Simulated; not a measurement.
Reactions of AsFH4Sn (`[F][SnH2][AsH2]`).

Program: an electronic-structure code. Geometries: PBE0-D4/def2-TZVP. ΔE: electronic, gas phase. CBS: MP2 limit from def2 TZ/QZ plus the TZ coupled-cluster correction, frozen cores. This one scheme is used for every species, atoms too. Functionals use def2-TZVPP. Open shells (•) are unrestricted, without spin–orbit coupling. Spin–orbit coupling would lower the free atoms: a little for F; strongly for Sn. def2 core potentials past Kr. For As, Br, Ge, I, Sn outer-core shells are correlated without core-valence functions, so the limit isn't a true one: a few kJ/mol of doubt a bond, and 10 to 20 or more in all where bonds break to atoms. Scalar relativity is left out up to krypton. Each species was taken in one conformer, which may not be the lowest.

```
                                                             reaction  r2SCAN-D4 (kJ/mol)  PBE-D4 (kJ/mol)  PBE0-D4 (kJ/mol)  MP2/CBS(def2) (kJ/mol)  CCSD(T)/CBS(def2) (kJ/mol)
                 `[F][SnH2][AsH2]` + CH₃OH → `CO[AsH2]` + `[F][SnH3]`                  84               87                90                      95                          89
              `[F][SnH2][AsH2]` + SiH₄ → `[SiH3][AsH2]` + `[F][SnH3]`                  30               31                29                      39                          35
  `[F][SnH2][AsH2]` + `S[S][GeH3]` → `[GeH3][S]S[AsH2]` + `[F][SnH3]`                  36               33                36                      40                          41
             `[F][SnH2][AsH2]` + CH₃OH → `O[AsH2]` + `[CH3][SnH2][F]`                   7               12                14                       2                           5
`[F][SnH2][AsH2]` + `NB1C[SiH2]1` → `NB1[SiH2]C1[AsH2]` + `[F][SnH3]`                  74               74                73                      69                          71
                     `[F][SnH2][AsH2]` + HI → `[F][SnH2][I]` + arsine                 -54              -47               -51                     -59                         -55
`[F][SnH2][AsH2]` + `[SiH3]CCBr` → `[SiH3]CC[AsH2]` + `[F][SnH2][Br]`                 -60              -53               -58                     -64                         -63
                        `[F][SnH2][AsH2]` + H₂ → `[F][SnH3]` + arsine                  43               47                42                      57                          46
                         `[F][SnH2][AsH2]` → `[AsH2]`• + `[F][SnH2]`•                 235              245               245                     275                         263
                            `[F][SnH2][AsH2]` → As• + F• + 4 H• + Sn•                1764             1770              1729                    1757                        1785
```

Largest T1 diagnostic: 0.017, for `[F][SnH2]`•.

Wall-clock times of runs on species here (2 to 13 atoms): PBE-D4/def2-TZVPP single point (21 runs), 0.1 to 10 s each on 2 to 4 threads; PBE0-D4/def2-TZVPP single point (21 runs), 0.05 to 11 s each on 2 to 4 threads; r2SCAN-D4/def2-TZVPP single point (21 runs), 0.2 to 14 s each on 2 to 4 threads; CCSD(T)/def2-TZVPP single point (21 runs), 0.1 s to 5.3 min each on 2 to 4 threads, plus one NVIDIA H100 GPU for one of the runs; PBE0-D4/def2-TZVP relaxation (21 runs), 0.15 s to 2.2 min each on 2 to 4 threads; PBE0-D4/def2-TZVP vibrational analysis (19 runs), 0.15 s to 3.4 min each on 2 to 4 threads. They ran on various AMD EPYC, Arm Neoverse and Intel Xeon processors (where recorded). Some hosts and some GPUs were shared, and the program was a development build.
